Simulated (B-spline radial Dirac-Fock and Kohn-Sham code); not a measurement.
# Scattering functions of Pd²⁵⁺

System: the Pd²⁵⁺ ion in the configuration [Ar] 3d3.

Calculated with a radial finite-basis atomic code, using Dirac-Fock orbitals of the configuration average with a finite nucleus. f₀ is the Fourier transform of the spherical electron density, S the Waller-Hartree incoherent function, and s = sin θ/λ. The electron scattering factor follows from the Mott-Bethe formula f_e = 0.023934 Å⁻¹·(Z − f₀)/s².

```
s (Å⁻¹)      f₀       S  f_e (Å)
      0  21.000   0.000        –
   0.07  20.942   0.057  122.394
   0.08  20.925   0.074   93.774
    0.1  20.883   0.115   60.116
   0.12  20.831   0.165   41.833
   0.15  20.737   0.257   26.873
   0.19  20.581   0.409   16.853
   0.23  20.390   0.594   11.587
   0.29  20.043   0.927    7.387
   0.36  19.552   1.392    4.884
   0.44  18.893   2.007    3.351
   0.54  17.949   2.868    2.302
   0.67  16.585   4.077    1.568
   0.83  14.813   5.592    1.083
   1.02  12.761   7.295    0.765
   1.26  10.497   9.168    0.535
   1.56   8.381  11.038    0.370
   1.92   6.792  12.721    0.255
   2.38   5.652  14.295    0.170
   2.93   4.726  15.707    0.115
   3.62   3.681  17.033    0.077
   4.48   2.607  18.154    0.052
   5.53   1.801  18.977    0.035
```

f₀ starts at the number of electrons, 21, and has fallen to half at s ≈ 1.26 Å⁻¹. The sum of ⟨r²⟩ over the electrons is 1.600 bohr². For an ion f_e diverges as s goes to zero, because of the net charge.
